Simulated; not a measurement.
Abridged output of a molecular run:

```
Functional definition: HF
1459 factors; integrals over basis functions are off by at most 1.5e-3 eV
mean field evaluation 1: about -13629.2324 eV, gradient 3.3e1 eV
mean field evaluation 2: about -13629.2401 eV, gradient 3.3e1 eV
mean field evaluation 4: about -13632.5874 eV, gradient 4.8e0 eV
mean field evaluation 8: about -13632.6486 eV, gradient 1.0e-4 eV
mean field -13632.64861619 eV, -500.9905961037 hartree, gradient 1.7e-6 eV, S^2 0.000000; 0 other end points of the search recorded, 0 dependent functions left out
10 core orbitals not correlated: weight in the atoms' cores, before any rotation towards them, 1.000 or more for the frozen orbitals, at most 0.000 for the correlated occupied ones
reference -13632.64861619 eV, -500.9905961037 hartree; 18, 18 occupied and 115, 115 virtual orbitals, 1459 factors
second order -22.43438015 eV of doubles, -0.00000000 eV of singles
cycle   1  -23.73021914 eV  change    -1.3e0 eV  update   1.1e-1
cycle   2  -24.43659055 eV  change   -7.1e-1 eV  update   3.3e-2
cycle   3  -24.55670950 eV  change   -1.2e-1 eV  update   1.4e-2
cycle   4  -24.55478336 eV  change    1.9e-3 eV  update   4.0e-3
cycle   5  -24.55540749 eV  change   -6.2e-4 eV  update   1.5e-3
cycle   6  -24.55556842 eV  change   -1.6e-4 eV  update   4.2e-4
cycle   7  -24.55539670 eV  change    1.7e-4 eV  update   1.4e-4
cycle   8  -24.55539706 eV  change   -3.6e-7 eV  update   5.0e-5
cycle   9  -24.55539828 eV  change   -1.2e-6 eV  update   1.8e-5
perturbative correction -0.77762066 eV, -0.0285770320 hartree
Total energy: -13657.98163512 eV, -501.9215673783 hartree
```

Its atoms:

Z-matrix (Å, degrees):
```
C
C 1 1.497
N 1 1.450 2 112.3
H 1 1.096 2 108.7 3 -119.8
H 1 1.102 2 109.2 3 124.2
C 2 1.325 1 124.5 3 -123.1
H 2 1.088 1 115.4 3 56.4
C 3 1.446 1 114.3 2 67.8
Si 3 1.718 1 120.9 2 -135.7
H 6 1.084 2 121.8 1 -179.3
H 6 1.086 2 121.2 1 0.2
H 8 1.092 3 110.1 1 -175.3
H 8 1.095 3 110.8 1 -56.2
H 8 1.101 3 112.5 1 64.3
H 9 1.487 3 107.8 1 39.7
H 9 1.497 3 115.1 1 -80.1
H 9 1.487 3 108.2 1 160.0
```

(1) Which basis set was used?
A. cc-pV(Q+d)Z
B. def2-SVP
C. def2-TZVPPD
D. def2-QZVPP

(2) Write the keys of the input that set method, charge and spin (a neutral closed shell needs none for the last two).

Answers

(1) B. It gives 143 functions.

(2) 
```yaml
correlation: {method: ccsd_t}
```

Wall-clock time of a run on this molecule (17 atoms): CCSD(T)/def2-SVP single point, 28 s. It ran on 4 threads of Arm Neoverse V1. The host was shared with other jobs. The program was a development build.
